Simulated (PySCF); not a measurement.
Ligand exchange on a metal centre used in film growth or etching (Ti CH3-SH). All species are isolated molecules in the gas phase. One relaxed conformer stands for each flexible species; it need not be the lowest.

The HOMO–LUMO gap from two functionals at the same geometries (BP86-D3(BJ)/def2-SVP), both in PySCF: PBE-D3(BJ)/def2-TZVP and B3LYP-D3(BJ)/def2-TZVP. B3LYP has the VWN-RPA correlation part, as in Gaussian. 

```
species                                      B3LYP-D3(BJ)/def2-TZVP (eV)
-------------------------------------------  ---------------------------
0 of 4 CH3 replaced by SH ([Ti(CH3)4])                              5.62
1 of 4 CH3 replaced by SH                                           5.04
2 of 4 CH3 replaced by SH ([Ti(CH3)2(SH)2])                         4.87
3 of 4 CH3 replaced by SH ([Ti(CH3)(SH)3])                          4.68
4 of 4 CH3 replaced by SH ([Ti(SH)4])                               4.39
```

**Question.** What does PBE-D3(BJ)/def2-TZVP give for each?

**Answer.** 
- 0 of 4 CH3 replaced by SH ([Ti(CH3)4]): 3.48
- 1 of 4 CH3 replaced by SH: 3.17
- 2 of 4 CH3 replaced by SH ([Ti(CH3)2(SH)2]): 3.11
- 3 of 4 CH3 replaced by SH ([Ti(CH3)(SH)3]): 3.00
- 4 of 4 CH3 replaced by SH ([Ti(SH)4]): 2.78
Over these rows, drawn at random from the members with no instability flagged (it was tested for open shells, ions and some series alone), PBE minus B3LYP-D3(BJ): mean -1.81 eV, from -2.14 eV to -1.60 eV.
